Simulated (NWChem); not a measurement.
```
            SMILES       formula  geometry optimised at
-  ---------------  ------------  ---------------------
A         [O]=[Sn]  SnO, singlet  PBE0-D3(BJ)/def2-TZVP
B  [SiH3][Te][SeH]      SiH4TeSe          PBE0/def2-SVP
C       FC(F)(F)Cl         CClF3          PBE0/def2-SVP
D  [SiH3][Se][SeH]       SiH4Se2          PBE0/def2-SVP
```

### Question
Rank by vertical ionisation energy (ΔSCF), lowest first, as NWChem gives it at PBE/def2-SVP; def2 core potentials past Kr. Flexible species stand in one conformer each, which need not be the lowest.

### Answer
B (8.37 eV), D (8.79 eV), A (9.90 eV), C (12.44 eV)
